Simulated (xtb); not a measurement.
xtb input (GFN-FF):

```bash
xtb mol.xyz --gfnff --opt tight --chrg 0 --uhf 6
```
mol.xyz:
```
2

Mn    -0.00000000    -0.00000000    -0.91190951
Cl     0.00000000     0.00000000     1.34104340
```

Output:

```
           -------------------------------------------------
          |                Calculation Setup                |
           -------------------------------------------------

          ==================== Thresholds ====================
          CN  :   150.00000
          rep :   500.00000
          disp:  2500.00000
          HB1 :   250.00000
          HB2 :   450.00000

          Pauling EN used:
          Z :17  EN :  3.16
          Z :25  EN :  1.55
          electric field strengths (au): 0.000

           -------------------------------------------------
          |           Force Field Initialization            |
           -------------------------------------------------

          distances ...
          ----------------------------------------
          generating topology and atomic info file ...
          pair mat ...
          computing topology distances matrix with Floyd-Warshall algo ...
          making topology EEQ charges ...
          #fragments for EEQ constrain: 1
          ----------------------------------------
          generating topology and atomic info file ...
          pair mat ...
          computing topology distances matrix with Floyd-Warshall algo ...
          making topology EEQ charges ...
          #fragments for EEQ constrain: 1
          rings ...
          # BATM   0
          # H in HB   0
          doing iterative Hueckel for 1 subsystem(s) ...

  atom   neighbors  erfCN metchar sp-hybrid imet pi  qest     coordinates
    1  Mn      1    0.95   0.11         2    2    0   0.280   -0.000000   -0.000000   -1.723259
    2  Cl      1    0.95   0.00         0    0    0  -0.280    0.000000    0.000000    2.534205

          #atoms :   2
          #bonds :   1
          #angl  :   0
          #tors  :   0
          #nmol  :   1
          #optfrag :   1
           -------------------------------------------------
          |                   G F N - F F                   |
          |          A general generic force-field          |
          |                  Version 1.0.3                  |
           -------------------------------------------------
          Number of HB bonds (bound hydrogen)     0
          Number of HB bonds (unbound hydrogen)   0
          Number of XB bonds                      0

 E+G (total)                   0 d,  0 h,  0 min,  0.000 sec
 distance/D3 list               ...        0 min,  0.000 sec (  1.227%)
 non bonded repulsion           ...        0 min,  0.000 sec ( 14.236%)
[...]

........................................................................
.............................. CYCLE    5 ..............................
........................................................................
     iter. time                 ...        0 min,  0.000 sec
 * total energy  :    -0.1492067 Eh     change       -0.7639174E-08 Eh
   gradient norm :     0.0000348 Eh/α   predicted    -0.1034108E-07 (  35.37%)
   displ. norm   :     0.0001522 α      lambda       -0.4820058E-08
   maximum displ.:     0.0001522 α      in ANC's #1, #1, #1, ...

   *** GEOMETRY OPTIMIZATION CONVERGED AFTER 5 ITERATIONS ***

------------------------------------------------------------------------
 total energy gain   :        -0.0074575 Eh       -4.6796 kcal/mol
 total RMSD          :         0.1897864 a0        0.1004 Å
 total power (kW/mol):        -3.9159102 (step)********** (real)
------------------------------------------------------------------------

 ANCopt (total)                0 d,  0 h,  0 min,  0.001 sec
 optimizer setup                ...        0 min,  0.000 sec ( 16.466%)
 model hessian                  ...        0 min,  0.000 sec (  4.482%)
 ANC generation                 ...        0 min,  0.000 sec ( 15.309%)
 coordinate transformation      ...        0 min,  0.000 sec (  2.654%)
 single point calculation       ...        0 min,  0.000 sec ( 12.741%)
 optimization log               ...        0 min,  0.000 sec ( 13.244%)
 hessian update                 ...        0 min,  0.000 sec (  1.088%)
 rational function              ...        0 min,  0.000 sec ( 14.811%)

================
 final structure:
================
2
 xtb: 6.7.1 (edcfbbe)
Mn           0.00000000000000        0.00000000000000       -0.81147888538498
Cl           0.00000000000000        0.00000000000000        1.24061277538498
Note: The following floating-point exceptions are signalling: IEEE_UNDERFLOW_FLAG IEEE_DENORMAL
normal termination of xtb

 Bond Distances (Angstroems)
 ---------------------------
Mn1-Cl2=2.0521       Cl2-Mn1=2.0521
 Mn Cl Rav=2.0521 sigma=0.0000  Rmin=2.0521  Rmax=2.0521     1

 selected bond angles (degree)
 --------------------

 selected dihedral angles (degree)
 ---------------------------------

           -------------------------------------------------
          |                Final Singlepoint                |
           -------------------------------------------------
         :::::::::::::::::::::::::::::::::::::::::::::::::::::
         ::                     SUMMARY                     ::
         :::::::::::::::::::::::::::::::::::::::::::::::::::::
         :: total energy              -0.149206718359 Eh    ::
         :: gradient norm              0.000034841045 Eh/a0 ::
         ::.................................................::
         :: bond energy               -0.120188891415 Eh    ::
         :: angle energy               0.000000000000 Eh    ::
         :: torsion energy             0.000000000000 Eh    ::
         :: repulsion energy           0.001460565979 Eh    ::
         :: electrostat energy        -0.029952181156 Eh    ::
         :: dispersion energy         -0.000526211767 Eh    ::
         :: HB energy                  0.000000000000 Eh    ::
         :: XB energy                  0.000000000000 Eh    ::
         :: bonded atm energy          0.000000000000 Eh    ::
         :: external energy            0.000000000000 Eh    ::
         :: add. restraining           0.000000000000 Eh    ::
         :: total charge               0.000000000000 e     ::
         :::::::::::::::::::::::::::::::::::::::::::::::::::::

           -------------------------------------------------
          |                Property Printout                |
           -------------------------------------------------

molecular dipole:
                 x           y           z       tot (Debye)
 q only:        0.000      -0.000      -1.032       2.622
           -------------------------------------------------
          |                Geometry Summary                 |
           -------------------------------------------------

      molecular mass/u    :       90.3909815
   center of mass at/Å    :        0.0000000       0.0000000      -0.0066123
  moments of inertia/u·Å² :       -0.1722118E-47   0.9073898E+02   0.9073898E+02
rotational constants/cm⁻¹ :       -0.9788896E+49   0.1857816E+00   0.1857816E+00

 * 1 selected distances

     #   Z          #   Z                                           value/Å
     0   0          0   0                                         0.0000000 (max)

 * 0 distinct bonds (by element types)

   Z      Z             #   av. dist./Å        max./Å        min./Å

optimized geometry written to: xtbopt.xyz

           -------------------------------------------------
          | TOTAL ENERGY               -0.149206718359 Eh   |
          | GRADIENT NORM               0.000034841045 Eh/α |
           -------------------------------------------------
########################################################################
[WARNING] Runtime exception occurred
-1- gfnff_setup: Could not read topology file.
########################################################################

------------------------------------------------------------------------
------------------------------------------------------------------------
 total:
 SCF:
 ANC optimizer:
```
